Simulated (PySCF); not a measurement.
Al2(mu-H)2(Me)4 (C₄H₁₄Al₂), SMILES [CH3][AlH][CH3].[CH3][AlH][CH3] (of the two monomers; the molecule is their bridged dimer), neutral, multiplicity 1.

The structure is a stationary point at B3LYP-D3(BJ)/def2-SVP. The isomer is the one that the SMILES or the coordinates give; other isomers of the formula were not compared.

These are C-PCM-ωB97X/def2-SVP (PySCF) values and carry that method's errors.

The values are the electrostatic part of the solvation free energy, E(continuum) − E(gas) at the gas-phase geometry, in a cavity of scaled van der Waals radii (PySCF's table); cavitation and dispersion terms are not included. A continuum can't describe solvent molecules that bind to the metal. In vacuum the orbital gap is 12.23 eV. The dipole moment in vacuum is 0.00 D.

```
solvent         ε  ΔG(elec) (kcal/mol)  dipole (D)  gap (eV)
----------  -----  -------------------  ----------  --------
water       78.36                 -2.3        0.00     12.40
chloroform   4.71                 -1.8        0.00     12.36
2-propanol  19.26                 -2.2        0.00     12.39
```
